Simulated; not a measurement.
Nudged elastic band run: C4H12ClGa

Input:

```yaml
crystal:
  periodic: [false, false, false]
  atoms:
    - { symbol: Ga, position_ang: [0.035217, 0.297489, -0.160838] }
    - { symbol: Cl, position_ang: [-0.081155, 0.782884, 1.990028] }
    - { symbol: C, position_ang: [1.894326, 0.110485, -0.840348] }
    - { symbol: H, position_ang: [2.074494, -0.988596, -0.868912] }
    - { symbol: H, position_ang: [1.898271, 0.436469, -1.903135] }
    - { symbol: C, position_ang: [2.979182, 0.819737, -0.023861] }
    - { symbol: H, position_ang: [3.996402, 0.595193, -0.41014] }
    - { symbol: H, position_ang: [2.857524, 1.922174, -0.046662] }
    - { symbol: H, position_ang: [2.951405, 0.519674, 1.043058] }
    - { symbol: C, position_ang: [-1.736225, 0.128308, -1.043183] }
    - { symbol: H, position_ang: [-2.22517, -0.755379, -0.57693] }
    - { symbol: H, position_ang: [-2.336722, 1.002981, -0.712475] }
    - { symbol: C, position_ang: [-1.705687, 0.008645, -2.571919] }
    - { symbol: H, position_ang: [-2.726556, -0.094436, -2.9984] }
    - { symbol: H, position_ang: [-1.246647, 0.898302, -3.051736] }
    - { symbol: H, position_ang: [-1.125395, -0.874783, -2.911685] }
    - { symbol: H, position_ang: [-0.009978, -2.707031, 0.794274] }
    - { symbol: H, position_ang: [-0.027085, -2.157015, 1.333464] }
basis:
  gaussian: { orbitals: def2-SVP }
hamiltonian:
  xc: pbe
neb:
  order_check: false
  images: 9
  f_tol: 0.05
  max_iterations: 60
  final_atoms:
    - { symbol: Ga, position_ang: [0.11624185, -0.51601601, -0.28877674] }
    - { symbol: Cl, position_ang: [-0.28617607, 1.43494836, 1.82917951] }
    - { symbol: C, position_ang: [1.87446933, 0.09240064, -0.99500533] }
    - { symbol: H, position_ang: [2.16767334, -0.64498232, -1.77675999] }
    - { symbol: H, position_ang: [1.69511702, 1.043221, -1.54310132] }
    - { symbol: C, position_ang: [2.98234767, 0.25347323, 0.05166894] }
    - { symbol: H, position_ang: [3.93773484, 0.59648164, -0.40065799] }
    - { symbol: H, position_ang: [2.70293168, 0.99393607, 0.82922028] }
    - { symbol: H, position_ang: [3.19456402, -0.70094253, 0.57718919] }
    - { symbol: C, position_ang: [-1.65111191, -0.60636063, -1.20039511] }
    - { symbol: H, position_ang: [-1.88701382, -1.68938205, -1.30777868] }
    - { symbol: H, position_ang: [-2.40022555, -0.21675686, -0.47742561] }
    - { symbol: C, position_ang: [-1.75094027, 0.1163806, -2.54920273] }
    - { symbol: H, position_ang: [-2.76107263, 0.01577518, -3.00205661] }
    - { symbol: H, position_ang: [-1.54841848, 1.20370937, -2.45300475] }
    - { symbol: H, position_ang: [-1.02538616, -0.28034521, -3.29029743] }
    - { symbol: H, position_ang: [0.17124123, -1.24243851, 1.18912639] }
    - { symbol: H, position_ang: [-0.06577508, 0.09199901, 1.84867796] }
  initial_path:
    images:
      - { positions_ang: [[0.035217, 0.297489, -0.160838], [-0.081155, 0.782884, 1.990028], [1.894326, 0.110485, -0.840348], [2.074494, -0.988596, -0.868912], [1.898271, 0.436469, -1.903135], [2.979182, 0.819737, -0.023861], [3.996402, 0.595193, -0.41014], [2.857524, 1.922174, -0.046662], [2.951405, 0.519674, 1.043058], [-1.736225, 0.128308, -1.043183], [-2.22517, -0.755379, -0.57693], [-2.336722, 1.002981, -0.712475], [-1.705687, 0.008645, -2.571919], [-2.726556, -0.094436, -2.9984], [-1.246647, 0.898302, -3.051736], [-1.125395, -0.874783, -2.911685], [-0.009978, -2.707031, 0.794274], [-0.027085, -2.157015, 1.333464]] }
      - { positions_ang: [[0.02798556, 0.23797595, -0.1287498], [-0.06579018, 0.62609839, 2.10994252], [1.8584716, 0.08822911, -0.86990874], [2.06843782, -1.00030474, -0.92679199], [1.83464796, 0.45070665, -1.91561585], [2.93699742, 0.80281636, -0.05428824], [3.93544209, 0.50044013, -0.35289554], [2.88552129, 1.87915324, -0.16945647], [2.83828993, 0.5987776, 1.00450048], [-1.73184847, 0.10292275, -1.03307449], [-2.23520237, -0.79007284, -0.61444845], [-2.33303435, 0.97865495, -0.7075204], [-1.65177837, 0.02118888, -2.5546055], [-2.65172228, -0.11705772, -3.00801114], [-1.22448375, 0.93953689, -2.99304331], [-1.0236664, -0.82617818, -2.87793635], [0.00709031, -2.52027395, 0.75316737], [-0.00915682, -2.02751247, 1.37933591]] }
      - { positions_ang: [[0.02075411, 0.17846289, -0.0966616], [-0.05042536, 0.46931277, 2.22985704], [1.8226172, 0.06597323, -0.89946949], [2.06238164, -1.01201348, -0.98467198], [1.77102493, 0.46494431, -1.92809669], [2.89481284, 0.78589572, -0.08471547], [3.87448218, 0.40568726, -0.29565107], [2.91351857, 1.83613248, -0.29225093], [2.72517487, 0.6778812, 0.96594296], [-1.72747195, 0.0775375, -1.02296598], [-2.24523473, -0.82476668, -0.6519669], [-2.32934669, 0.9543289, -0.7025658], [-1.59786974, 0.03373276, -2.537292], [-2.57688855, -0.13967943, -3.01762229], [-1.20232049, 0.98077178, -2.93435062], [-0.9219378, -0.77757336, -2.84418771], [0.02415861, -2.33351691, 0.71206074], [0.00877136, -1.89800994, 1.42520782]] }
      - { positions_ang: [[0.01352267, 0.11894984, -0.06457341], [-0.03506053, 0.31252716, 2.34977155], [1.7867628, 0.04371734, -0.92903023], [2.05632546, -1.02372222, -1.04255197], [1.70740189, 0.47918196, -1.94057754], [2.85262825, 0.76897508, -0.11514271], [3.81352228, 0.31093439, -0.23840661], [2.94151586, 1.79311172, -0.4150454], [2.6120598, 0.7569848, 0.92738544], [-1.72309542, 0.05215225, -1.01285748], [-2.2552671, -0.85946053, -0.68948535], [-2.32565904, 0.93000285, -0.6976112], [-1.54396111, 0.04627664, -2.5199785], [-2.50205483, -0.16230115, -3.02723343], [-1.18015724, 1.02200668, -2.87565793], [-0.8202092, -0.72896853, -2.81043906], [0.04122692, -2.14675986, 0.67095411], [0.02669955, -1.76850742, 1.47107973]] }
      - { positions_ang: [[0.00629122, 0.05943679, -0.03248521], [-0.01969571, 0.15574155, 2.46968607], [1.75090841, 0.02146145, -0.95859098], [2.05026928, -1.03543096, -1.10043196], [1.64377885, 0.49341962, -1.95305839], [2.81044367, 0.75205444, -0.14556995], [3.75256237, 0.21618153, -0.18116214], [2.96951315, 1.75009096, -0.53783987], [2.49894473, 0.8360884, 0.88882791], [-1.71871889, 0.02676701, -1.00274897], [-2.26529947, -0.89415437, -0.72700381], [-2.32197139, 0.9056768, -0.6926566], [-1.49005248, 0.05882051, -2.502665], [-2.4272211, -0.18492286, -3.03684458], [-1.15799398, 1.06324157, -2.81696524], [-0.71848061, -0.68036371, -2.77669042], [0.05829523, -1.96000281, 0.62984748], [0.04462773, -1.63900489, 1.51695163]] }
      - { positions_ang: [[-0.00094022, -7.627e-05, -0.00039701], [-0.00433089, -0.00104407, 2.58960059], [1.71505401, -0.00079443, -0.98815172], [2.0442131, -1.04713971, -1.15831195], [1.58015581, 0.50765727, -1.96553924], [2.76825909, 0.7351338, -0.17599719], [3.69160246, 0.12142866, -0.12391768], [2.99751044, 1.7070702, -0.66063433], [2.38582966, 0.915192, 0.85027039], [-1.71434236, 0.00138176, -0.99264046], [-2.27533184, -0.92884821, -0.76452226], [-2.31828374, 0.88135074, -0.687702], [-1.43614385, 0.07136439, -2.48535149], [-2.35238738, -0.20754458, -3.04645572], [-1.13583073, 1.10447646, -2.75827256], [-0.61675201, -0.63175889, -2.74294177], [0.07536354, -1.77324576, 0.58874085], [0.06255591, -1.50950236, 1.56282354]] }
      - { positions_ang: [[0.02249619, -0.10326422, -0.05807295], [-0.06069992, 0.28615442, 2.43751638], [1.74693707, 0.01784458, -0.98952244], [2.06890515, -0.96670823, -1.28200156], [1.60314805, 0.61477002, -1.88105165], [2.81107681, 0.63880169, -0.13046396], [3.74082894, 0.21643925, -0.17926574], [2.93859468, 1.56444337, -0.36266341], [2.54757653, 0.5919651, 0.79565415], [-1.70169627, -0.12016672, -1.03419139], [-2.19766823, -1.08095498, -0.87317354], [-2.3346721, 0.66172922, -0.64564672], [-1.49910314, 0.08036763, -2.49812174], [-2.43412443, -0.16288063, -3.0375759], [-1.21834828, 1.12432304, -2.697219], [-0.69847884, -0.56147615, -2.8524129], [0.09453908, -1.66708431, 0.70881796], [0.03688971, -1.18920209, 1.61999443]] }
      - { positions_ang: [[0.0459326, -0.20645216, -0.1157489], [-0.11706896, 0.5733529, 2.28543216], [1.77882014, 0.0364836, -0.99089316], [2.09359719, -0.88627675, -1.40569117], [1.6261403, 0.72188276, -1.79656407], [2.85389452, 0.54246957, -0.08493074], [3.79005541, 0.31144985, -0.2346138], [2.87967893, 1.42181654, -0.06469249], [2.7093234, 0.26873819, 0.74103791], [-1.68905018, -0.2417152, -1.07574232], [-2.12000463, -1.23306175, -0.98182483], [-2.35106046, 0.4421077, -0.60359145], [-1.56206242, 0.08937088, -2.51089199], [-2.51586148, -0.11821667, -3.02869608], [-1.30086583, 1.14416962, -2.63616543], [-0.78020567, -0.49119342, -2.96188403], [0.11371462, -1.56092286, 0.82889507], [0.01122351, -0.86890181, 1.67716531]] }
      - { positions_ang: [[0.06936902, -0.30964011, -0.17342484], [-0.173438, 0.86055139, 2.13334794], [1.8107032, 0.05512261, -0.99226389], [2.11828924, -0.80584527, -1.52938078], [1.64913254, 0.82899551, -1.71207648], [2.89671224, 0.44613746, -0.03939751], [3.83928189, 0.40646045, -0.28996186], [2.82076318, 1.27918972, 0.23327844], [2.87107028, -0.05448872, 0.68642167], [-1.67640409, -0.36326368, -1.11729325], [-2.04234103, -1.38516851, -1.09047611], [-2.36744883, 0.22248618, -0.56153617], [-1.6250217, 0.09837412, -2.52366224], [-2.59759853, -0.07355272, -3.01981625], [-1.38338338, 1.16401621, -2.57511187], [-0.8619325, -0.42091068, -3.07135517], [0.13289015, -1.45476141, 0.94897217], [-0.01444269, -0.54860154, 1.73433619]] }
      - { positions_ang: [[0.09280543, -0.41282806, -0.23110079], [-0.22980703, 1.14774987, 1.98126373], [1.84258627, 0.07376163, -0.99363461], [2.14298129, -0.72541379, -1.65307038], [1.67212478, 0.93610826, -1.6275889], [2.93952995, 0.34980535, 0.00613571], [3.88850836, 0.50147105, -0.34530993], [2.76184743, 1.13656289, 0.53124936], [3.03281715, -0.37771562, 0.63180543], [-1.663758, -0.48481215, -1.15884418], [-1.96467742, -1.53727528, -1.19912739], [-2.38383719, 0.00286466, -0.51948089], [-1.68798099, 0.10737736, -2.53643248], [-2.67933558, -0.02888877, -3.01093643], [-1.46590093, 1.18386279, -2.51405831], [-0.94365933, -0.35062795, -3.1808263], [0.15206569, -1.34859996, 1.06904928], [-0.04010889, -0.22830127, 1.79150708]] }
      - { positions_ang: [[0.11624185, -0.51601601, -0.28877674], [-0.28617607, 1.43494836, 1.82917951], [1.87446933, 0.09240064, -0.99500533], [2.16767334, -0.64498232, -1.77675999], [1.69511702, 1.043221, -1.54310132], [2.98234767, 0.25347323, 0.05166894], [3.93773484, 0.59648164, -0.40065799], [2.70293168, 0.99393607, 0.82922028], [3.19456402, -0.70094253, 0.57718919], [-1.65111191, -0.60636063, -1.20039511], [-1.88701382, -1.68938205, -1.30777868], [-2.40022555, -0.21675686, -0.47742561], [-1.75094027, 0.1163806, -2.54920273], [-2.76107263, 0.01577518, -3.00205661], [-1.54841848, 1.20370937, -2.45300475], [-1.02538616, -0.28034521, -3.29029743], [0.17124123, -1.24243851, 1.18912639], [-0.06577508, 0.09199901, 1.84867796]] }
```

Launched with:

```bash
$ dft run input.yaml --threads 4 --pin off --max-ram 5120MiB --backend cpu --events-out ev --progress --plain --runs-dir out
```

Output, in part (warnings, iteration lines, the closing report on the highest movable image, with atoms numbered from 0):

```
NEB end point (image 0): max|allowed force component| = 1.169e-2 eV/Å (the criterion of neb.relax_end_points is 1.000e-2)
NEB end point (image 10): max|allowed force component| = 1.009e-2 eV/Å (the criterion of neb.relax_end_points is 1.000e-2)
NEB iter   1: max|band force component| = 1.431e1 eV/Å  barrier→ = 4.6800 eV  barrier← = 3.6476 eV  Δτ_max = 0.2000 Å  (328 SCF iters)
NEB iter   2: max|band force component| = 2.543e0 eV/Å  barrier→ = 1.3590 eV  barrier← = 0.3266 eV  Δτ_max = 0.1993 Å  (267 SCF iters)
NEB iter   3: max|band force component| = 1.090e0 eV/Å  barrier→ = 1.1191 eV  barrier← = 0.0867 eV  Δτ_max = 0.2000 Å  (264 SCF iters)
NEB iter   4: max|band force component| = 1.557e0 eV/Å  barrier→ = 1.2118 eV  barrier← = 0.1794 eV  Δτ_max = 0.0999 Å  (258 SCF iters)
NEB iter   5: max|band force component| = 1.122e0 eV/Å  barrier→ = 1.0509 eV  barrier← = 0.0185 eV  Δτ_max = 0.1991 Å  (261 SCF iters)
NEB iter   6: max|band force component| = 2.484e0 eV/Å  barrier→ = 1.0467 eV  barrier← = 0.0143 eV  Δτ_max = 0.1000 Å  (263 SCF iters)
NEB iter   7: max|band force component| = 1.112e0 eV/Å  barrier→ = 1.0445 eV  barrier← = 0.0121 eV  Δτ_max = 0.1989 Å  (265 SCF iters)
NEB iter   8: max|band force component| = 2.772e0 eV/Å  barrier→ = 1.0435 eV  barrier← = 0.0111 eV  Δτ_max = 0.0996 Å  (264 SCF iters)
NEB iter   9: max|band force component| = 1.035e0 eV/Å  barrier→ = 1.0422 eV  barrier← = 0.0098 eV  Δτ_max = 0.2000 Å  (260 SCF iters)
NEB iter  10: max|band force component| = 3.602e0 eV/Å  barrier→ = 1.0421 eV  barrier← = 0.0097 eV  Δτ_max = 0.0997 Å  (258 SCF iters)
NEB iter  11: max|band force component| = 1.201e0 eV/Å  barrier→ = 1.0421 eV  barrier← = 0.0097 eV  Δτ_max = 0.2000 Å  (261 SCF iters)
NEB iter  12: max|band force component| = 4.885e-1 eV/Å  barrier→ = 1.0397 eV  barrier← = 0.0073 eV  CI = image 9  Δτ_max = 0.1999 Å  (258 SCF iters)
NEB iter  13: max|band force component| = 5.148e-1 eV/Å  barrier→ = 1.0517 eV  barrier← = 0.0193 eV  CI = image 9  Δτ_max = 0.1004 Å  (256 SCF iters)
NEB iter  14: max|band force component| = 4.038e-1 eV/Å  barrier→ = 1.0577 eV  barrier← = 0.0253 eV  CI = image 9  Δτ_max = 0.1005 Å  (261 SCF iters)
NEB iter  15: max|band force component| = 1.733e-1 eV/Å  barrier→ = 1.0596 eV  barrier← = 0.0272 eV  CI = image 9  Δτ_max = 0.1976 Å  (260 SCF iters)
NEB iter  16: max|band force component| = 3.265e-1 eV/Å  barrier→ = 1.0620 eV  barrier← = 0.0296 eV  CI = image 9  Δτ_max = 0.0999 Å  (260 SCF iters)
NEB iter  17: max|band force component| = 9.653e-2 eV/Å  barrier→ = 1.0649 eV  barrier← = 0.0325 eV  CI = image 9  Δτ_max = 0.0736 Å  (260 SCF iters)
NEB iter  18: max|band force component| = 8.289e-2 eV/Å  barrier→ = 1.0673 eV  barrier← = 0.0349 eV  CI = image 9  Δτ_max = 0.1559 Å  (264 SCF iters)
NEB iter  19: max|band force component| = 1.085e-1 eV/Å  barrier→ = 1.0763 eV  barrier← = 0.0439 eV  CI = image 9  Δτ_max = 0.0777 Å  (257 SCF iters)
NEB iter  20: max|band force component| = 9.937e-2 eV/Å  barrier→ = 1.0791 eV  barrier← = 0.0467 eV  CI = image 9  Δτ_max = 0.0777 Å  (262 SCF iters)
NEB iter  21: max|band force component| = 1.058e-1 eV/Å  barrier→ = 1.0777 eV  barrier← = 0.0453 eV  CI = image 9  Δτ_max = 0.0388 Å  (257 SCF iters)
NEB iter  22: max|band force component| = 8.192e-2 eV/Å  barrier→ = 1.0748 eV  barrier← = 0.0424 eV  CI = image 9  Δτ_max = 0.0776 Å  (257 SCF iters)
NEB iter  23: max|band force component| = 7.937e-2 eV/Å  barrier→ = 1.0708 eV  barrier← = 0.0384 eV  CI = image 9  Δτ_max = 0.0776 Å  (255 SCF iters)
NEB iter  24: max|band force component| = 7.023e-2 eV/Å  barrier→ = 1.0659 eV  barrier← = 0.0335 eV  CI = image 9  Δτ_max = 0.0776 Å  (255 SCF iters)
NEB iter  25: max|band force component| = 1.409e-1 eV/Å  barrier→ = 1.0596 eV  barrier← = 0.0272 eV  CI = image 9  Δτ_max = 0.0387 Å  (250 SCF iters)
NEB iter  26: max|band force component| = 1.252e-1 eV/Å  barrier→ = 1.0580 eV  barrier← = 0.0256 eV  CI = image 9  Δτ_max = 0.0776 Å  (258 SCF iters)
NEB iter  27: max|band force component| = 1.191e-1 eV/Å  barrier→ = 1.0560 eV  barrier← = 0.0236 eV  CI = image 9  Δτ_max = 0.0771 Å  (256 SCF iters)
NEB iter  28: max|band force component| = 8.840e-2 eV/Å  barrier→ = 1.0550 eV  barrier← = 0.0226 eV  CI = image 9  Δτ_max = 0.0771 Å  (264 SCF iters)
NEB iter  29: max|band force component| = 7.854e-2 eV/Å  barrier→ = 1.0533 eV  barrier← = 0.0209 eV  CI = image 9  Δτ_max = 0.0664 Å  (265 SCF iters)
NEB iter  30: max|band force component| = 6.358e-2 eV/Å  barrier→ = 1.0519 eV  barrier← = 0.0195 eV  CI = image 9  Δτ_max = 0.0648 Å  (258 SCF iters)
NEB iter  31: max|band force component| = 6.683e-2 eV/Å  barrier→ = 1.0506 eV  barrier← = 0.0182 eV  CI = image 9  Δτ_max = 0.0574 Å  (264 SCF iters)
NEB iter  32: max|band force component| = 7.529e-2 eV/Å  barrier→ = 1.0497 eV  barrier← = 0.0173 eV  CI = image 9  Δτ_max = 0.0618 Å  (258 SCF iters)
NEB iter  33: max|band force component| = 6.093e-2 eV/Å  barrier→ = 1.0481 eV  barrier← = 0.0157 eV  CI = image 9  Δτ_max = 0.0769 Å  (259 SCF iters)
NEB iter  34: max|band force component| = 1.025e-1 eV/Å  barrier→ = 1.0465 eV  barrier← = 0.0141 eV  CI = image 9  Δτ_max = 0.0776 Å  (263 SCF iters)
NEB iter  35: max|band force component| = 7.239e-2 eV/Å  barrier→ = 1.0445 eV  barrier← = 0.0121 eV  CI = image 9  Δτ_max = 0.1097 Å  (261 SCF iters)
NEB iter  36: max|band force component| = 1.127e-1 eV/Å  barrier→ = 1.0430 eV  barrier← = 0.0106 eV  CI = image 9  Δτ_max = 0.1206 Å  (258 SCF iters)
NEB iter  37: max|band force component| = 1.166e-1 eV/Å  barrier→ = 1.0433 eV  barrier← = 0.0109 eV  CI = image 9  Δτ_max = 0.0772 Å  (259 SCF iters)
NEB iter  38: max|band force component| = 9.841e-2 eV/Å  barrier→ = 1.0400 eV  barrier← = 0.0076 eV  CI = image 9  Δτ_max = 0.0471 Å  (265 SCF iters)
NEB iter  39: max|band force component| = 9.518e-2 eV/Å  barrier→ = 1.0391 eV  barrier← = 0.0067 eV  CI = image 9  Δτ_max = 0.0484 Å  (261 SCF iters)
NEB iter  40: max|band force component| = 3.489e-2 eV/Å  barrier→ = 1.0385 eV  barrier← = 0.0061 eV  CI = image 9  Δτ_max = 0.0000 Å  (538 SCF iters)
Total energy: -69211.23483835 eV, -2543.4659672495 hartree
Atom 0 at     0.114852    -0.376614    -0.317695 Å, force    -0.010854     0.001023    -0.026823 eV/Å
Atom 1 at    -0.284268     1.456751     1.653511 Å, force    -0.005062     0.032964    -0.005575 eV/Å
Atom 2 at     1.924019     0.120215    -0.973462 Å, force    -0.002795     0.001941     0.005669 eV/Å
Atom 3 at     2.197327    -0.626853    -1.751955 Å, force     0.000736    -0.002215     0.000209 eV/Å
Atom 4 at     1.811699     1.085704    -1.513471 Å, force     0.000854    -0.002615    -0.000864 eV/Å
Atom 5 at     3.003330     0.212887     0.110026 Å, force     0.000394     0.001749    -0.002989 eV/Å
Atom 6 at     3.987808     0.511518    -0.309687 Å, force    -0.000247    -0.000353     0.000378 eV/Å
Atom 7 at     2.736103     0.958389     0.886783 Å, force    -0.000981     0.000075    -0.001086 eV/Å
Atom 8 at     3.150471    -0.756900     0.629280 Å, force    -0.001593     0.000677     0.000511 eV/Å
Atom 9 at    -1.659506    -0.588647    -1.190524 Å, force     0.017407     0.002037     0.007817 eV/Å
Atom 10 at    -1.834003    -1.684791    -1.269811 Å, force    -0.000422    -0.001956    -0.001616 eV/Å
Atom 11 at    -2.414209    -0.218216    -0.464805 Å, force     0.000330    -0.001133     0.000548 eV/Å
Atom 12 at    -1.814226     0.094010    -2.555041 Å, force    -0.005388    -0.000745    -0.002056 eV/Å
Atom 13 at    -2.822973    -0.075523    -2.989702 Å, force     0.003281     0.001221     0.001977 eV/Å
Atom 14 at    -1.673767     1.192794    -2.488023 Å, force     0.000348     0.000797     0.002446 eV/Å
Atom 15 at    -1.078280    -0.280991    -3.296766 Å, force     0.000191     0.002419     0.000354 eV/Å
Atom 16 at     0.166897    -1.110178     1.205284 Å, force    -0.002630     0.002873     0.011020 eV/Å
Atom 17 at    -0.045073     0.031545     1.676657 Å, force     0.006432    -0.038759     0.010080 eV/Å
Dipole moment:     0.032970    -0.221222    -0.291119 e Å
```

The forces met the threshold. A structure lower than the first end lies on the path between it and the top, so the climb from that side starts below the end, which may itself be a saddle point or a shallow side well. The top lies less than 8 meV above the higher end, about what the thresholds resolve: that end is a shoulder or a very shallow well. A vibrational analysis at the climbing image gives one clearly imaginary mode, 171i cm⁻¹: a first-order saddle point. The orbitals stay closed-shell, which can raise the energy where a bond breaks towards radicals; this wasn't checked here.

Final band (atoms are numbered from 1 in the order of the input):

```
image  path coordinate (Å)  energy (eV)  H17–H18 (Å)  Ga1–H17 (Å)  Cl2–H18 (Å)
    0                 0.00         0.00         0.77         3.15         3.01
    1                 0.87         0.00         0.77         3.08         3.04
    2                 1.73        -0.01         0.77         2.96         3.05
    3                 2.60        -0.01         0.77         2.87         3.06
    4                 3.47        -0.01         0.77         2.95         3.02
    5                 4.34         0.00         0.77         2.99         2.99
    6                 5.21         0.01         0.77         2.91         2.99
    7                 6.08         0.03         0.77         2.68         2.82
    8                 6.95         0.27         0.80         2.17         2.21
    9                 7.81         1.04         1.25         1.69         1.45
   10                 8.25         1.03         1.51         1.65         1.36
```

Run time: 5.4 min on 4 threads of AMD EPYC 9R45 96-Core Processor (Zen 5), with other jobs on the host, peak memory 0.28 GiB.
